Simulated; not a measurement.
Results of a calculation; reference values are marked as such.
F4+, 5 electrons, occupied as [He] 2s2 2p1 (the NIST ground configuration).

Level of theory: Dirac Kohn-Sham, PBE, spin-unpolarised, spherical densities, finite nucleus; open shells fill j = l - 1/2 first; Fermi nuclear charge, rms radius 2.8976 fm (a radial shooting solver on a logarithmic mesh with Libxc functionals).

Energy parts (hartree):
| part | energy |
|---|---|
| total | -92.24251 |
| kinetic | 92.31174 |
| electron-nucleus | -201.96277 |
| Hartree | 25.02103 |
| exchange-correlation | -7.61250 |

Orbitals (lengths in bohr, moments of r in powers of bohr; r(max) is where P^2 peaks):
[
 {"orbital": "1s1/2", "occ.": "2", "eigenvalue (hartree)": "-28.55853", "r(max)": "0.1143", "<r^4>": "0.004510", "<r>": "0.1758", "small-component weight": "9.93e-04"},
 {"orbital": "2s1/2", "occ.": "2", "eigenvalue (hartree)": "-4.28837", "r(max)": "0.6981", "<r^4>": "1.189", "<r>": "0.8387", "small-component weight": "1.60e-04"},
 {"orbital": "2p1/2", "occ.": "1", "eigenvalue (hartree)": "-3.65104", "r(max)": "0.5967", "<r^4>": "1.069", "<r>": "0.7723", "small-component weight": "1.47e-04"},
 {"orbital": "2p3/2", "occ.": "0", "eigenvalue (hartree)": "-3.64675", "r(max)": "0.5975", "<r^4>": "1.073", "<r>": "0.7733", "small-component weight": "1.47e-04"},
 {"orbital": "3s1/2", "occ.": "0", "eigenvalue (hartree)": "-1.43265", "r(max)": "2.036", "<r^4>": "44.50", "<r>": "2.197", "small-component weight": "5.01e-05"}
]

The highest occupied level is 2p1/2 at -99.350 eV. The electron density at the nucleus is 477.3 e/bohr^3.

Timing: the run behind this needed 2.8 s (wall time) on one thread (processor not recorded).
